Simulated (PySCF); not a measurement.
# How methods differ on the excitation energy of At

At [Xe] 4f14 5d10 6s2 6p5 (2P) → At [Xe] 4f14 5d10 6s2 6p4 6d1 (high-spin determinant), as a difference of total energies. Calculation: PySCF 2.14, in aug-cc-pVQZ-PP with ECP60MDF (7s7p5d3f2g, 92 functions); a scalar-relativistic core potential. Correlated levels: valence: 5s2 5p6 5d10 frozen. The calculations carry no spin-orbit coupling.

```json
{"method": "UHF", "excitation energy (eV)": "7.383"}
{"method": "LDA", "excitation energy (eV)": "7.970"}
{"method": "PBE", "excitation energy (eV)": "7.659"}
{"method": "PBE0", "excitation energy (eV)": "7.781"}
{"method": "r2SCAN", "excitation energy (eV)": "7.811"}
{"method": "B3LYP", "excitation energy (eV)": "7.905"}
{"method": "TPSS", "excitation energy (eV)": "7.770"}
{"method": "BP86", "excitation energy (eV)": "7.725"}
{"method": "r2SCANh", "excitation energy (eV)": "7.839"}
{"method": "MP2 (valence)", "excitation energy (eV)": "7.930"}
{"method": "SCS-MP2 (valence)", "excitation energy (eV)": "8.056"}
```

How much does correlation contribute at MP2 (valence)?

7.930 − (7.383) = 0.547 eV, measured against UHF.

Spin-orbit coupling is strong in these open shells (close to jj coupling). The scalar numbers leave it out and a first-order estimate fails, so it can dominate the gap to the real levels.

The promoted electron is Rydberg-like, and one or two diffuse shells describe it only roughly, which tends to raise the upper state.

One determinant can mix LS terms or lose the atom's symmetry, so its energy needn't be that of a pure term.
